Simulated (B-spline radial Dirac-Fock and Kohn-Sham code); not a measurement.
The computed values come from a radial finite-basis atomic code: multi-electron Dirac-Fock with separately optimised hole states, Breit and Lamb-shift corrections added in first order. Electron correlation is not included.

Q: Identify the element and charge state from the binding energies below (tabulated ground configuration; the least bound level is included).

| level | binding energy (eV) |
| --- | --- |
| K | 124931.0 |
| L1 | 30266.8 |
| L2,3 | 27024.5 |

A: U⁸³⁺: Z = 92 with 9 electrons, [He] 2s2 2p5. The hydrogen-like estimate √(E/Ry) = 95.8 for the K level lies 3.8 above Z (screening lowers it, relativity raises it); the outermost level, at 27024.5 eV, points to the charge.

Q: Identify the element and charge state from the binding energies below (tabulated ground configuration; the least bound level is included).

| level | binding energy (eV) |
| --- | --- |
| K | 59368.8 |
| L2 | 11110.1 |
| L3 | 10198.8 |
| M1 | 3953.2 |
| M2 | 3745.7 |
| M3 | 3542.3 |
| M5 | 3156.8 |

A: Er⁴⁰⁺: Z = 68 with 28 electrons, [Ar] 3d10. The hydrogen-like estimate √(E/Ry) = 66.1 for the K level lies 1.9 below Z (screening lowers it, relativity raises it); the outermost level, at 3156.8 eV, points to the charge.

Q: An atom or ion in its tabulated ground configuration has these computed binding energies (the last is its least bound level). Which is it?

| level | binding energy (eV) |
| --- | --- |
| 1s | 125546.0 |
| 2s | 26821.9 |
| 2p3/2 | 21762.2 |
| 3s | 9459.0 |
| 3p3/2 | 8061.8 |
| 4s | 4579.4 |
| 4p | 4187.2 |

A: Pu⁶¹⁺: Z = 94 with 33 electrons, [Ar] 3d10 4s2 4p3. The hydrogen-like estimate √(E/Ry) = 96.1 for the K level lies 2.1 above Z (screening lowers it, relativity raises it); the outermost level, at 4187.2 eV, points to the charge.

Q: An atom or ion in its tabulated ground configuration has these computed binding energies (the last is its least bound level). Which is it?

| level | binding energy (eV) |
| --- | --- |
| 1s | 74417.5 |
| 2p1/2 | 12932.4 |
| 3s | 3597.7 |
| 4p1/2 | 1066.8 |
| 4d3/2 | 801.3 |
| 4d5/2 | 785.5 |
| 4f | 555.0 |

A: Os²⁰⁺: Z = 76 with 56 electrons, [Kr] 4d10 4f10. The hydrogen-like estimate √(E/Ry) = 74.0 for the K level lies 2.0 below Z (screening lowers it, relativity raises it); the outermost level, at 555.0 eV, points to the charge.
